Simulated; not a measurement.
Consider the substitution at a C–Ge bond: `C[CH2][Ge][O]C` + `NCS` → `CCNCS` + `C[O][GeH]`.

Isolated molecules relaxed with PBE0-D4/def2-TZVP; ΔE leaves out vibrations. CCSD(T)/CBS adds triple-zeta CCSD(T) − MP2 to the extrapolated MP2 energy (def2 sets, frozen cores). DFT in def2-TZVPP. B3LYP here is the variant with VWN-RPA as its local correlation; programs differ in this. For Ge outer-core shells are correlated without core-valence functions, which leaves a few kJ/mol of doubt a bond. Scalar relativity is left out up to krypton. Each species was taken in one conformer, which may not be the lowest.

Question: Is it downhill or uphill in electronic energy at CCSD(T)/CBS, and by how much? (An estimate is asked.)

Answer: Computed: Uphill: ΔE = +50.7 kJ/mol.

Question: What do these levels give: PBE-D4, ωB97M-V, B2PLYP, PBE, r2SCAN, PBE0, B3LYP, HF/def2-TZVPP, CCSD(T)/def2-TZVPP, SCS-MP2/def2-QZVPP, HF/CBS(def2), MP2/CBS(def2)? (An estimate is asked.)

Answer: the program gave: PBE-D4 44.9, ωB97M-V 43.4, B2PLYP 45.0, PBE 45.1, r2SCAN 46.9, PBE0 44.3, B3LYP 42.5, HF/def2-TZVPP 34.5, CCSD(T)/def2-TZVPP 45.8, SCS-MP2/def2-QZVPP 49.3, HF/CBS(def2) 34.4, MP2/CBS(def2) 56.4 kJ/mol.

Largest T1 diagnostic among the species: 0.016.

In def2-TZVPP, CCSD(T) changes the Hartree–Fock value by +11.3 kJ/mol (the triples alone add +0.9 kJ/mol) and MP2 changes it by +17.0 kJ/mol.

Wall times of runs on species here (7 to 14 atoms): PBE-D4/def2-TZVPP single point (4 runs), 1.6 to 7.5 s each on 2 to 4 threads, plus one NVIDIA H100 GPU for one of the runs; PBE0-D4/def2-TZVP vibrational analysis (3 runs), 53 s to 2.7 min each on 2 threads, plus one NVIDIA H100 GPU for one of the runs. They ran on various AMD EPYC and Arm Neoverse processors (where recorded). Some hosts and some GPUs were shared, and the program was a development build.
